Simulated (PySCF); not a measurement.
C₇H₉BrO.
Geometry (PBE0-D3(BJ)/def2-SVP, Å), atoms numbered from 1 in this order:
```
atom  x, y, z in Å
C1     2.4426   -1.4233    0.6006
C2     1.5074   -0.4906    0.7949
C3     0.6971    0.0855   -0.2941
C4     0.1997    1.4922   -0.2524
C5    -0.8158    0.3809   -0.1639
C6    -1.6726    0.0780   -1.3661
C7    -1.3652    0.1773    1.2023
O8    -0.9356    0.6204    2.2145
Br9   -2.9389   -1.0024    1.2815
H10    2.6564   -1.8244   -0.3952
H11    3.0312   -1.8160    1.4328
H12    1.3209   -0.1078    1.8031
H13    0.9384   -0.3133   -1.2850
H14    0.2029    2.0789   -1.1741
H15    0.3855    2.0553    0.6655
H16   -2.6088    0.6555   -1.3447
H17   -1.9309   -0.9884   -1.4215
H18   -1.1283    0.3494   -2.2822
```

All values: PBE0/pcSseg-1 (PySCF, non-relativistic), on one gas-phase PBE0-D3(BJ)/def2-SVP geometry that isn't relaxed in the solvent. The solvent is an IEF-PCM continuum (Bondi radii, 1.10 Å for H, scaled by 1.2). The model holds no explicit solvent molecules, cavitation or dispersion. Spin–orbit coupling is left out although an atom past zinc is present.

```csv
run,E − E(gas) (kcal/mol),HOMO (eV),HOMO–LUMO gap (eV),dipole (D)
gas,0.00,-7.36,6.14,3.30
P,-4.12,-7.25,6.00,4.22
Q,-2.13,-7.29,6.06,3.76
```

Q: The runs were made in benzene and dichloromethane. Which run belongs to which solvent?

A: P = dichloromethane, Q = benzene. The dielectric constants are 2.271 (benzene), 8.93 (dichloromethane), and the energy falls further as ε rises. In this model the ground state sees the solvent through ε alone.

Q: How constant is the ratio of the lowering to (ε − 1)/(2ε + 1)?

A: 
| solvent | (ε − 1)/(2ε + 1) | E − E(gas) (kcal/mol) | ratio (kcal/mol) | polarisation term (kcal/mol) |
| --- | --- | --- | --- | --- |
| benzene | 0.229 | -2.13 | -9.3 | -2.28 |
| dichloromethane | 0.420 | -4.12 | -9.8 | -4.71 |

The ratio changes by +5.4 % in size from benzene to dichloromethane. The polarisation term is half the interaction of the solute with the induced surface charges.

On one thread, Arm Neoverse V2 (aarch64), no GPU, shared host with 96 logical CPUs at a one-minute load of 34, this took 46 s wall and 1.4 GiB of memory at its peak. This is the whole shielding run at PBE0/pcSseg-1 in dichloromethane, SCF included.
